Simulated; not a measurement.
Consider the redistribution: `B[SiH2]C(F)Cl` + `NC[SiH3]` → `FC([SiH3])Cl` + `B[SiH2]CN`.

Program: an electronic-structure code. Geometries: PBE0-D4/def2-TZVP. ΔE: electronic, gas phase. CBS: MP2 limit from def2 TZ/QZ plus the TZ coupled-cluster correction, frozen cores. Functionals use def2-TZVPP. One conformer a species, not always the lowest.

Q: Is it downhill or uphill in electronic energy at CCSD(T)/CBS, and by how much? (An estimate is asked.)

A: Computed: Uphill: ΔE = +0.04 eV.

Q: What do these levels give: B2PLYP, r2SCAN, PBE0, HF/def2-QZVPP, SCS-MP2/def2-QZVPP, MP2/CBS(def2)? (Best estimate.)

A: The calculation gave: B2PLYP 0.04, r2SCAN 0.03, PBE0 0.03, HF/def2-QZVPP 0.05, SCS-MP2/def2-QZVPP 0.04, MP2/CBS(def2) 0.04 eV.

Largest T1 diagnostic among the species: 0.012.

Wall times of runs on species here: CCSD(T)/def2-TZVPP single point (4 runs), 38 s to 11 min each. They ran on 2 to 4 threads of various AMD EPYC and Arm Neoverse processors. Shared hosts; development build.
